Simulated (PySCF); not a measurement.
All of these have the formula C5H13NSi. Method used: TDDFT CAM-B3LYP/def2-SVPD, vertical, gas phase, core orbitals frozen in the response (PySCF 2.14.0, density-fitted response routines). Geometries: GFN2-xTB; one conformer of each isolated species. Triplets are in the Tamm–Dancoff approximation.

A. `CC[C@@H]1CC[Si@@H]1N`
B. `CC[C@H]1CN[SiH2]C1`
C. `C=C[C@](C)(N)C[SiH3]`

Lowest singlet levels (six at most, fewer where fewer were computed) with oscillator strengths:

1. 5.88 eV (f 0.005); 6.33 eV (f 0.009); 7.09 eV (f 0.002); 7.28 eV (f 0.004); 7.39 eV (f 0.005); 7.60 eV (f 0.031); T1 5.61 eV
2. 6.79 eV (f 0.002); 6.88 eV (f 0.023); 7.18 eV (f 0.041); 7.46 eV (f 0.476); 7.84 eV (f 0.005); 7.90 eV (f 0.005); T1 4.57 eV
3. 6.35 eV (f 0.019); 6.77 eV (f 0.005); 7.06 eV (f 0.010); 7.34 eV (f 0.020); 7.37 eV (f 0.065); 7.57 eV (f 0.013); T1 6.01 eV

Question: Which spectrum belongs to which structure?

Answer: 1 = B, 2 = C, 3 = A.
- A: S1 at 6.35 eV, HOMO→LUMO (77%); Löwdin shares by element: HOMO nitrogen 24%, carbon 22% or more, silicon 17%, hydrogen 9% or more (atoms not listed hold the other 27%); LUMO silicon 28%, hydrogen 26% or more, nitrogen 11% (atoms not listed hold the other 35%); HOMO -8.44 and LUMO 1.06 eV.
- B: S1 at 5.88 eV, HOMO→LUMO (51%), HOMO→LUMO+1 (44%); Löwdin shares by element: HOMO nitrogen 56%, carbon 12% or more, silicon 10%, hydrogen 6% or more (atoms not listed hold the other 17%); LUMO silicon 26%, carbon 16% or more, hydrogen 8% or more (atoms not listed hold the other 50%); HOMO -7.90 and LUMO 1.32 eV.
- C: S1 at 6.79 eV, HOMO→LUMO (70%), HOMO→LUMO+1 (11%); Löwdin shares by element: HOMO nitrogen 55%, carbon 16% or more, silicon 6% (atoms not listed hold the other 24%); LUMO carbon 22% or more, silicon 16%, hydrogen 7% or more (atoms not listed hold the other 56%); HOMO -8.77 and LUMO 1.09 eV.

Cost: 3 timed runs behind this (TDDFT CAM-B3LYP/def2-SVPD; inputs of 20 atoms) needed 47 s to 2.5 min of wall time each, on one thread of various Arm Neoverse and Intel Xeon processors. The hosts were shared, so the times are rough.
